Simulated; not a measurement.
Fractional charge and spin in the 6s shell of nobelium: the spin-up occupation runs from 0 to 1 and the spin-down occupation from 0 to 1; the fullest corner is No2+, [Xe] 4f14 5d10 5f14 6p6 6s(up 1, down 1). Calculated with a radial shooting solver on a logarithmic mesh with Libxc functionals: scalar-relativistic Kohn-Sham, BLYP, spin-polarised, spherical densities, point nucleus. Energy (eV) minus the two flat planes that join the four corners (they meet along the diagonal where the two added fractions sum to one electron); zero is where a piecewise linear energy would lie.

| down \ up | 0 | 0.5 | 1 |
|---|---|---|---|
| 0 | 0.000 | -1.924 | 0.000 |
| 0.5 | -1.924 | 0.195 | -1.812 |
| 1 | 0.000 | -1.812 | 0.000 |

Corners above the fullest one (they belong to No3+ and the next ion): (up 1, down 0) 86.190 eV, (up 0, down 1) 86.190 eV, (up 0, down 0) 188.12 eV. With half an added electron in each spin the energy lies 0.195 eV from the planes, and with half an added electron in spin up alone -1.924 eV. The planes are only a guide here: the flat-plane condition holds for ground states with one frontier orbital, while this shell lies below other occupied shells, so the corners above the fullest one are inner-hole states and not the ground states of those ions.

Time and hardware: 6 timed runs behind this needed 0.31 to 0.32 s of wall time each (median 0.32 s), on one thread (processor not recorded).
